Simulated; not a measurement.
Consider the cleavage of the Si–B bond: `CB([SiH3])Cl` + `NB(F)F` → `FB(F)N[SiH3]` + `CBCl`.

Program: an electronic-structure code. Geometries: PBE0-D4/def2-TZVP. ΔE: electronic, gas phase. CCSD(T)/CBS is the MP2 limit (def2-TZVPP, def2-QZVPP) plus CCSD(T) − MP2 in def2-TZVPP, frozen cores. Functionals use def2-TZVPP. One conformer a species, not always the lowest.

`CB([SiH3])Cl`:

Z-matrix (Å, degrees):
```
C
B 1 1.552
H 1 1.095 2 111.1
H 1 1.099 2 107.6 3 -114.2
H 1 1.091 2 114.7 3 125.2
Si 2 2.026 1 124.7 3 45.7
Cl 2 1.759 1 119.5 3 -134.8
H 6 1.490 2 108.9 1 -113.3
H 6 1.489 2 110.6 1 128.1
H 6 1.490 2 112.4 1 6.5
```

`NB(F)F`:

Cartesian coordinates in Å:
```
N -0.588 0.457 0.052
B 0.509 -0.395 -0.045
F 1.417 -0.461 0.923
F 0.685 -1.172 -1.109
H -1.284 0.521 -0.668
H -0.738 1.051 0.847
```

`FB(F)N[SiH3]`:

Cartesian coordinates in Å:
```
F -1.335 0.023 2.408
B -0.537 -0.330 1.406
F 0.172 -1.446 1.552
N -0.432 0.430 0.233
Si 0.575 0.076 -1.148
H -1.000 1.262 0.192
H 0.377 1.194 -2.104
H 2.002 -0.005 -0.754
H 0.178 -1.204 -1.785
```

`CBCl`:

Cartesian coordinates in Å:
```
C -0.316 0.625 -0.167
B 0.335 -0.702 0.293
Cl 1.220 -1.725 -0.818
H -0.154 0.878 -1.215
H 0.045 1.447 0.463
H -1.396 0.576 0.026
H 0.266 -1.099 1.417
```

```json
{"level": "BLYP-D4", "ΔE (kJ/mol)": "-56.3"}
{"level": "r2SCANh", "ΔE (kJ/mol)": "-58.9"}
```

Problem. What does CCSD(T)/CBS give? (Estimate.)

Solution. The program gave: -63.0 kJ/mol. The listed levels differ from it by 6.7, 4.1 kJ/mol.

Largest T1 diagnostic among the species: 0.012.

In def2-TZVPP, CCSD(T) changes the Hartree–Fock value by +17.9 kJ/mol (the triples alone add +2.5 kJ/mol) and MP2 changes it by +11.9 kJ/mol. From r2SCAN to r2SCAN0 (25 % exact exchange), in def2-TZVPP and without D4, ΔE moves by −3.1 kJ/mol.

CCSD(T)/CBS has its own doubt, a few kJ/mol and more with outer-core shells, so smaller differences from it don't rank the levels.

Wall times of runs on species here (6 to 10 atoms): BLYP-D4/def2-TZVPP single point (4 runs), 1.4 to 2.9 s each; PBE0-D4/def2-TZVPP single point (4 runs), 1.7 to 6.5 s each; MP2/def2-QZVPP single point (4 runs), 9 to 53 s each; PBE0-D4/def2-TZVP relaxation (4 runs), 9 s to 4.2 min each; CCSD(T)/def2-TZVPP single point (4 runs), 13 s to 2.9 min each; PBE0-D4/def2-TZVP vibrational analysis (4 runs), 52 s to 7.9 min each. They ran on 2 threads of Arm Neoverse V2 (where recorded). Some hosts were shared, so the times are rough. The program was a development build.
